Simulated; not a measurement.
Series CpTiX3: PBE0-D4/def2-TZVP single points on relaxed structures, gas phase. Binding counts from free atoms in the multiplicity of their measured ground term, without zero-point energy. Names give formal oxidation states. The structures are stationary points that may keep the symmetry of their start. Remarks come from the PBE and PBE0 runs and from stability tests at other levels; not every state was tested. HOMO above LUMO (over both spins in singlets and doublets, within one spin in higher multiplets; at PBE or PBE0), or a gap under 0.15 eV within one spin, warns that the state may not be the lowest or that an electron is smeared out.

| species | atoms | state | geometry | HOMO (eV) | LUMO (eV) | gap (eV) | vertical IE (eV) | vertical triplet (eV) | binding per atom (eV) | point group (within 0.1 Å) | remarks |
| --- | --- | --- | --- | --- | --- | --- | --- | --- | --- | --- | --- |
| TiCpF3 (C5H5F3Ti) | 14 | singlet | r2SCAN-D4/def2-SVP | -7.94 | -2.04 | 5.89 | 9.83 | 3.91 | 5.00 | – | gap within one spin near zero at PBE or PBE0 (+1 doublet) |
| TiCp(NH2)3 (C5H11N3Ti) | 20 | singlet | B3LYP-D4/def2-SVP | -6.48 | -0.51 | 5.97 | 8.12 | 3.76 | 4.36 | – | gap within one spin near zero at PBE or PBE0 (+1 doublet), gap within one spin near zero at PBE or PBE0 (triplet), HOMO above LUMO (triplet) |
| TiCp(OEt)3 (C11H20O3Ti) | 35 | singlet | PBE-D4/def2-SVP | -6.73 | -0.92 | 5.82 | 8.22 | 3.87 | 4.46 | – | gap within one spin near zero at PBE or PBE0 (+1 doublet), gap within one spin near zero at PBE or PBE0 (triplet) |

The gap (eV) runs from 5.82 (TiCp(OEt)3) to 5.97 (TiCp(NH2)3). The vertical IE (eV) runs from 8.12 (TiCp(NH2)3) to 9.83 (TiCpF3). The vertical triplet (eV) runs from 3.76 (TiCp(NH2)3) to 3.91 (TiCpF3).

Timing: 13 of the runs behind this (inputs of 14 to 35 atoms) needed 10 s to 2.7 min of wall time each (median 29 s), on 2 to 4 threads of various AMD EPYC and Arm Neoverse processors, plus one NVIDIA H100 GPU for 5 of the runs. The hosts and some GPUs were shared, so the times are rough. The program was a development build.
